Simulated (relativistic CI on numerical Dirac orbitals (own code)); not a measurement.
# No3+ (5f13) in a crystal field

Calculated by Dirac-Coulomb-Breit CI, separate exchange-only KLI orbitals for each configuration, model QED, valence Slater integrals scaled by 0.85, one configuration in a parametric crystal field (own radial code).

Field parameters in Wybourne normalisation. The field is a parameter set, without covalency.

S and J are read from ⟨S²⟩ = S(S + 1) and ⟨J²⟩ = J(J + 1) of each level; they are not fictitious spins.

D3d, B20 = 4780, B40 = 2950, B43 = 2860, B60 = 1560, B63 = -840, B66 = 1170 cm⁻¹, the lowest 7 levels:

| E (cm⁻¹) | Degeneracy | Irrep | S | J |
| --- | --- | --- | --- | --- |
| 0.0 | 2 | Γ4 | 0.50 | 3.50 |
| 1358 | 2 | Γ5+Γ6 | 0.50 | 3.50 |
| 2444 | 2 | Γ4 | 0.50 | 3.50 |
| 3235 | 2 | Γ4 | 0.50 | 3.50 |
| 18582 | 2 | Γ4 | 0.50 | 2.50 |
| 20167 | 2 | Γ5+Γ6 | 0.50 | 2.50 |
| 21338 | 2 | Γ4 | 0.50 | 2.50 |

Principal g values of the ground doublet: 1.38, 4.51, 4.51.

C2v, B20 = 1650, B22 = 250, B40 = -2470, B42 = -1330, B44 = 650, B60 = -1000, B62 = -630, B64 = 700, B66 = -700 cm⁻¹, the lowest 7 levels:

| E (cm⁻¹) | Degeneracy | S | J |
| --- | --- | --- | --- |
| 0.0 | 2 | 0.50 | 3.50 |
| 234 | 2 | 0.50 | 3.50 |
| 661 | 2 | 0.50 | 3.50 |
| 1416 | 2 | 0.50 | 3.50 |
| 18348 | 2 | 0.50 | 2.50 |
| 18603 | 2 | 0.50 | 2.50 |
| 19495 | 2 | 0.50 | 2.50 |

Principal g values of the ground doublet: 1.72, 2.68, 3.52.

D4h, B20 = 1770, B40 = 5730, B44 = -3700, B60 = -1100, B64 = -1080 cm⁻¹, the lowest 7 levels:

| E (cm⁻¹) | Degeneracy | Irrep | S | J |
| --- | --- | --- | --- | --- |
| 0.0 | 2 | Γ6 | 0.50 | 3.50 |
| 601 | 2 | Γ7 | 0.50 | 3.50 |
| 1285 | 2 | Γ6 | 0.50 | 3.50 |
| 2541 | 2 | Γ7 | 0.50 | 3.50 |
| 18418 | 2 | Γ6 | 0.50 | 2.50 |
| 19152 | 2 | Γ7 | 0.50 | 2.50 |
| 20604 | 2 | Γ7 | 0.50 | 2.50 |

Principal g values of the ground doublet: 0.42, 4.21, 4.21.

The next free-ion level lies 18219 cm⁻¹ above the lowest; the field splits the ground level into components whose J stays near 7/2 as long as their spread is small against that gap.

Levels of this model without a field, named by their leading LS term: 2F°_7/2 0, 2F°_5/2 18219 cm⁻¹.
